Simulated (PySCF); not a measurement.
This PySCF input asks for the NMR shieldings of `[CH3][Zn][CH3]`, C2H6Zn; the geometry comes from PBE0-D3(BJ)/def2-SVP.

```python
import basis_set_exchange as bse
import numpy as np
from pyscf import gto, dft
from pyscf.prop import nmr

atoms = """
Zn    0.003202    0.007047    0.000064
C    -0.004131   -0.013239    1.945673
H    -0.441395    0.910742    2.358161
H     1.016231   -0.106564    2.352258
H    -0.593265   -0.859943    2.334704
C     0.004995    0.015094   -1.945634
H    -1.021267    0.016516   -2.348222
H     0.516884   -0.873564   -2.350019
H     0.518757    0.903919   -2.346985
"""
names = {"Zn": "pcSseg-2", "C": "pcSseg-1", "H": "pcSseg-1"}
basis = {el: gto.basis.parse(bse.get_basis(n, elements=[el], fmt="nwchem")) for el, n in names.items()}
mol = gto.M(atom=atoms, basis=basis, charge=0, verbose=0)
mf = dft.RKS(mol, xc="B3LYP")
mf.grids.level = 2
mf.grids.alignment = dft.numint.BLKSIZE   # the property module wants whole blocks of grid points
mf.conv_tol = 1e-9
mf.kernel()

calc = nmr.RKS(mf)   # GIAO
C = mf.mo_coeff
Co = C[:, mf.mo_occ > 0]
resp = mf.gen_response(singlet=True, hermi=2)
def vind(x):   # induced exchange potential for any number of trial vectors
    d = np.einsum("pi,xij,qj->xpq", C, 2 * x.reshape(-1, C.shape[1], Co.shape[1]), Co, optimize=True)
    return np.einsum("xpq,pi,qj->xij", resp(d - d.transpose(0, 2, 1)), C, Co, optimize=True).ravel()
mo1, _ = nmr.rhf.solve_mo1(calc, with_cphf=vind)
sigma = calc.kernel(mo1)
for i, s in enumerate(sigma):   # ppm
    print("%2d %-2s %9.2f" % (i, mol.atom_pure_symbol(i), np.trace(s) / 3))
```

**Question.** Give the expected output.

**Answer.** 
```
 0 Zn   1415.11
 1 C     191.28
 2 H      31.77
 3 H      31.77
 4 H      31.77
 5 C     191.27
 6 H      31.77
 7 H      31.77
 8 H      31.77
```

These numbers come from an equivalent density-fitted implementation of the same equations, which agrees with the script to about 0.01 ppm for H and up to a few tenths of a ppm for heavy atoms, so last digits may differ.

**Question.** Turn these shieldings into chemical shifts. Chemical shifts δ = σref − σ; ¹³C (σref 179.24), ¹H (σref 31.38) against TMS, all at this level.

**Answer.** Averaging equivalent atoms: C 1/5: -12.0; H 2/3/4/6/7/8: -0.39 ppm. No reference was computed at this level for Zn. 

Size and cost of the density-fitted run: 137 basis functions, roughly 6 core-seconds.
